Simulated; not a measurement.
Input (RI-MP2/def2-TZVPP): A basis named .json is the Basis Set Exchange file of that set.

Input:
```yaml
crystal:
  periodic: [false, false, false]
  atoms:
    - {symbol: Sb, position_ang: [0.21348782, 0.15155298, -0.00564657]}
    - {symbol: F, position_ang: [-1.38497171, -0.98317830, 0.03663131]}
    - {symbol: F, position_ang: [-1.11370954, 1.75804384, 0.09439721]}
    - {symbol: F, position_ang: [1.28891696, -1.63366576, -0.09903129]}
basis:
  gaussian:
    orbitals: def2-TZVPP
    fitting: {mean_field: def2-universal-jkfit, correlation: def2-TZVPP-RIFIT.json}
total_charge: -1
magnetization: {spin_polarized: true, initial_magnetization: 1}
correlation: {method: mp2, electrons: outside_noble_gas}
```

End of the output:

```
integrals: 0.08 GiB planned
449 factors; integrals over basis functions are off by at most 1.6e0 eV
412 factors; integrals over basis functions are off by at most 5.5e-1 eV
mean field: 0.40 GiB planned
mean field evaluation 1: about -14633.2594 eV, gradient 1.8e1 eV
mean field evaluation 2: about -14634.4017 eV, gradient 1.1e1 eV
mean field evaluation 4: about -14634.7844 eV, gradient 9.1e-1 eV
mean field evaluation 8: about -14634.8021 eV, gradient 1.7e-6 eV
mean field -14634.80207249 eV, -537.8190563391 hartree, gradient 1.7e-6 eV, S^2 0.779350; 0 other end points of the search recorded, 0 dependent functions left out
12 core orbitals not correlated
reference -14634.80207249 eV, -537.8190563391 hartree; 14, 13 occupied and 117, 118 virtual orbitals, 412 factors
second order -24.11815677 eV of doubles, -0.00000000 eV of singles
Total energy: -14658.92022927 eV, -538.7053822526 hartree
```
